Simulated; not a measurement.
The structure below was handed to an optimiser as a first guess. C2H8AlN (intended: SMILES C[CH2][AlH][NH2]), force-field geometry of the drawing.

```xyz
12

C     -1.7951     0.4828     0.4011
C     -0.8204    -0.4136    -0.3496
Al     1.0350     0.3333    -0.3109
N      2.4529    -0.6775     0.4747
H     -2.8125     0.0402     0.3599
H     -1.8278     1.4914    -0.0634
H     -1.4918     0.5763     1.4657
H     -0.8063    -1.4215     0.1161
H     -1.1418    -0.5101    -1.4080
H      1.3284     1.7738    -0.9334
H      2.5505    -1.5499    -0.0910
H      3.3289    -0.1254     0.3388
```
Charge 0, spin multiplicity 1.

Method: PBE0/def2-TZVP, restricted as run.

After 22 energy evaluations the energy has fallen by 11.6 kcal/mol and the intended bonds are there. The end point (C1): minimum.

Final geometry:
```xyz
12

C     -1.8683     0.5053     0.2877
C     -0.7392    -0.4146    -0.1814
Al     1.0518     0.3847    -0.1668
N      2.4885    -0.6463    -0.0638
H     -2.8499     0.0277     0.2101
H     -1.9101     1.4263    -0.3005
H     -1.7400     0.8051     1.3317
H     -0.7242    -1.3341     0.4162
H     -0.9412    -0.7507    -1.2077
H      1.3109     1.9508    -0.2570
H      2.4862    -1.6511     0.0053
H      3.4356    -0.3032    -0.0738
```

Another start of this set ends 0.31 kcal/mol lower at this level (same bonds; that end against this one: another conformation, C–C–Al–N torsions 0° against 156°; Cs). Bonds are judged by distance (1.2 times the sum of covalent radii, 1.32 for bridging hydrogen, 1.5 where pieces are held stiffly; atoms across a flat four-ring of two O, N, S or halogen bridges, and doubly bridged s-block atoms, are not joined).
